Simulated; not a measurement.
Input (CCSD(T)/aug-cc-pV(D+d)Z):
A basis named .json is the Basis Set Exchange file of that set.

Input:
```yaml
crystal:
  periodic: [false, false, false]
  atoms:
    - {symbol: O, position_ang: [-0.00000000, -0.00000000, -0.89733765]}
    - {symbol: Si, position_ang: [0.00000000, 0.00000000, 0.64592666]}
    - {symbol: H, position_ang: [-0.00000000, -0.00000000, -1.86427210]}
basis:
  gaussian:
    orbitals: aug-cc-pV_D+d_Z.json
total_charge: 1
magnetization: {spin_polarized: false}
correlation: {method: ccsd_t, electrons: outside_noble_gas}
output: {forces: true}
```

End of the output:

```
650 factors; integrals over basis functions are off by at most 1.0e-3 eV
mean field: 0.12 GiB planned
mean field evaluation 1: about -9899.2021 eV, gradient 7.2e1 eV
mean field evaluation 2: about -9899.2031 eV, gradient 7.2e1 eV
mean field evaluation 4: about -9908.7279 eV, gradient 4.2e0 eV
mean field evaluation 8: about -9908.7911 eV, gradient 3.5e-4 eV
mean field evaluation 16: about -9908.7896 eV, gradient 2.3e-1 eV
mean field -9908.79105906 eV, -364.1413550007 hartree, gradient 1.2e-6 eV, S^2 0.000000; 0 other end points of the search recorded, 0 dependent functions left out
6 core orbitals not correlated
reference -9908.79105906 eV, -364.1413550007 hartree; 5, 5 occupied and 53, 53 virtual orbitals, 650 factors
densities: 0.16 GiB planned
second order -7.15849274 eV of doubles, -0.00000000 eV of singles
coupled cluster: 0.13 GiB planned
cycle   1  -7.26834710 eV  change   -1.1e-1 eV  update   9.0e-2
cycle   2  -7.51381512 eV  change   -2.5e-1 eV  update   3.1e-2
cycle   3  -7.60075024 eV  change   -8.7e-2 eV  update   1.8e-2
cycle   4  -7.59329010 eV  change    7.5e-3 eV  update   3.3e-3
cycle   5  -7.59291329 eV  change    3.8e-4 eV  update   1.4e-3
cycle   6  -7.59347186 eV  change   -5.6e-4 eV  update   4.5e-4
cycle   7  -7.59320270 eV  change    2.7e-4 eV  update   1.6e-4
cycle   8  -7.59317971 eV  change    2.3e-5 eV  update   4.0e-5
cycle   9  -7.59319599 eV  change   -1.6e-5 eV  update   1.0e-5
cycle  10  -7.59319461 eV  change    1.4e-6 eV  update   2.7e-6
perturbative correction -0.23815827 eV, -0.0087521551 hartree
the calculation of the forces begins
Total energy: -9916.62241194 eV, -364.4291519107 hartree
Atom 0 at    -0.000000    -0.000000    -0.897338 Å, force    -0.000000     0.000000    -1.135637 eV/Å
Atom 1 at     0.000000     0.000000     0.645927 Å, force     0.000000    -0.000000     1.170681 eV/Å
Atom 2 at    -0.000000    -0.000000    -1.864272 Å, force     0.000000     0.000000    -0.035044 eV/Å
Dipole moment:    -0.000000     0.000000     0.046828 e Å
```
